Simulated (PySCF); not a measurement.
Computed magnetic data of one metal complex (SC-NEVPT2 in the d shell, PySCF, with spin-orbit coupling):

| T / K | χT / cm³ K mol⁻¹ | μeff / μB |
| --- | --- | --- |
| 2 | 1.821 | 3.82 |
| 5 | 1.821 | 3.82 |
| 10 | 1.821 | 3.82 |
| 20 | 1.822 | 3.82 |
| 30 | 1.823 | 3.82 |
| 50 | 1.825 | 3.82 |
| 75 | 1.827 | 3.82 |
| 100 | 1.829 | 3.82 |
| 150 | 1.833 | 3.83 |
| 200 | 1.837 | 3.83 |
| 250 | 1.841 | 3.84 |
| 300 | 1.845 | 3.84 |

Powder magnetisation at 2 K: 0.79 μB at 0.5 T, 1.46 μB at 1 T, 2.28 μB at 2 T, 2.65 μB at 3 T, 2.88 μB at 5 T, 2.94 μB at 7 T.

Problem. Which of these complexes, all computed at model or optimised geometries, gave the data?
A. [Cr(H2O)6]3+ (d3, octahedral)
B. [Cr(CN)5]2- (d3, square pyramidal)
C. [VF5]3- (d3, trigonal bipyramidal)
D. [Co(SH)4]2- (d7, tetrahedral)

Solution. A. [Cr(H2O)6]3+ (d3, octahedral) has NEVPT2: 2S+1 = 4, 3.84 μB at 300 K, 3.82 μB at 10 K, 2.94 μB at 7 T. The others: [VF5]3- (d3, trigonal bipyramidal) has NEVPT2: 2S+1 = 4, 3.84 μB at 300 K, 3.75 μB at 10 K, 2.81 μB at 7 T; [Co(SH)4]2- (d7, tetrahedral) has NEVPT2: 2S+1 = 4, 4.66 μB at 300 K, 4.04 μB at 10 K, 2.48 μB at 7 T; [Cr(CN)5]2- (d3, square pyramidal) has NEVPT2: 2S+1 = 4, 3.85 μB at 300 K, 3.83 μB at 10 K, 2.94 μB at 7 T.

The d shell alone is too small an active space for [Cr(CN)5]2- (an active orbital has only 0.69 squared overlap with the free ion's shell): its levels, fitted parameters, g values and moments show what this model gives and aren't sound predictions.

Cost: 4 timed runs behind this (inputs of 6 to 19 atoms) took 7.2 to 28 s of wall time each, on one thread of AMD EPYC 9R45 or Arm Neoverse V1. The hosts were shared, so the times are rough.
